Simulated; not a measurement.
`C=C(Cl)OC` and `C=C(Cl)O[SiH3]` differ in one atom or group.

PBE0-D4/def2-TZVP geometries, multiplicity 1. Each molecule was computed in one conformer, which needn't be the lowest.

```tsv
property	`C=C(Cl)OC`
LUMO energy (B3LYP/def2-TZVPP) / eV	-0.09
LUMO energy (ωB97M-V/def2-TZVPP) / eV	2.28
HOMO energy (PBE0/def2-TZVPP) / eV	-7.06
HOMO energy (B3LYP/def2-TZVPP) / eV	-6.83
size of the dipole moment (ωB97M-V/def2-TZVPP) / D	1.40
LUMO energy (PBE0/def2-TZVPP) / eV	0.16
```

Question: Give the same properties after the change, and the shifts. (An estimate is asked.)

Answer: Computed: 
| property | `C=C(Cl)O[SiH3]` | shift |
| --- | --- | --- |
| LUMO energy (B3LYP/def2-TZVPP) / eV | -0.18 | -0.09 |
| LUMO energy (ωB97M-V/def2-TZVPP) / eV | 1.75 | -0.53 |
| HOMO energy (PBE0/def2-TZVPP) / eV | -7.00 | 0.06 |
| HOMO energy (B3LYP/def2-TZVPP) / eV | -6.78 | 0.05 |
| size of the dipole moment (ωB97M-V/def2-TZVPP) / D | 0.49 | -0.91 |
| LUMO energy (PBE0/def2-TZVPP) / eV | 0.03 | -0.13 |

With PBE0 the HOMO rises by 0.06 eV and the LUMO falls by 0.13 eV, so the gap narrows by about 0.19 eV. PBE moves the HOMO by 0.04 eV and ωB97M-V by 0.06 eV. Dipoles are sizes alone; their direction can turn.

B3LYP here is the variant with VWN-RPA as its local correlation; programs differ in this.

Positive LUMOs are unbound, so they and the gaps depend on the basis.

Wall times of runs on species here (10 atoms): PBE0-D4/def2-TZVPP single point (2 runs), 2.1 to 2.8 s each; wB97M-V/def2-TZVPP single point (2 runs), 8.5 to 10 s each; PBE0-D4/def2-TZVP relaxation (2 runs), 26 to 35 s each. They ran on 4 threads of Arm Neoverse V2. The hosts were shared, and the program was a development build.
